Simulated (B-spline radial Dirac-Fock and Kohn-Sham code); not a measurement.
## Photoemission from Bk²⁺ at 5110 eV, detector at θ = 60°, φ = 180°

System: the Bk²⁺ ion in the configuration 1s2 2s2 2p6 3s2 3p6 3d10 4s2 4p6 4d10 4f14 5s2 5p6 5d10 5f9 6s2 6p6. These are calculated numbers from a radial finite-basis atomic code; the model is Dirac-Hartree-Slater photoionisation with a Latter tail; cross sections with all multipoles, angular parameters from the dipole term and its interference with E2. Thresholds are orbital energies of the model. For linearly polarised light dσ/dΩ = σ/(4π) [1 + β P₂(cos θ) + (δ + γ cos²θ) sin θ cos φ], with θ from the polarisation vector and φ the angle between the beam and the projection of the electron momentum on the plane normal to the polarisation. The dipole factor is 1 + βP₂ and the non-dipole term is the rest of the bracket. Open shells are filled statistically over j.

```
subshell  threshold (eV)  σ (kb)     β      γ       δ  dipole factor  non-dipole term  dσ/dΩ (kb/sr)
   3p3/2          4976.9    59.5  0.37   0.04   0.263          0.953           -0.237           3.39
   3d3/2          4375.3     101  0.67  -0.35  -0.034          0.917           +0.106           8.19
   3d5/2          4142.1     135  0.93  -0.36  -0.014          0.883           +0.089           10.4
      4s          1737.8    5.33  1.68   0.64  -0.005          0.790           -0.135          0.278
   4p1/2          1563.2    6.89  1.64   0.19  -0.013          0.796           -0.030          0.420
   4p3/2          1245.1    16.9  1.61  -0.02   0.002          0.799           +0.003           1.08
   4d3/2           964.6    17.9  1.37   0.11   0.053          0.829           -0.070           1.08
   4d5/2           906.9    24.1  1.37   0.21   0.046          0.829           -0.086           1.42
   4f5/2           536.0    8.38  1.05   0.83   0.189          0.869           -0.344          0.350
   4f7/2           520.1    10.2  1.01   0.87   0.191          0.873           -0.354          0.424
      5s           409.7    1.61  1.71   0.41  -0.006          0.786           -0.084         0.0901
   5p1/2           338.1    1.92  1.71   0.07  -0.015          0.786           -0.001          0.120
   5p3/2           257.4    4.35  1.68  -0.05   0.004          0.790           +0.007          0.276
   5d3/2           151.3    3.65  1.44   0.21   0.052          0.820           -0.090          0.212
   5d5/2           139.2    4.83  1.40   0.31   0.045          0.825           -0.105          0.276
   5f5/2           24.41   0.589  1.05   0.87   0.181          0.868           -0.344         0.0246
   5f7/2           22.76   0.699  1.01   0.90   0.183          0.873           -0.354         0.0289
      6s           73.59   0.335  1.72   0.36  -0.006          0.785           -0.074         0.0189
   6p1/2           52.19   0.335  1.73   0.05  -0.015          0.784           +0.003         0.0210
   6p3/2           39.21   0.656  1.69  -0.05   0.005          0.788           +0.007         0.0415
```
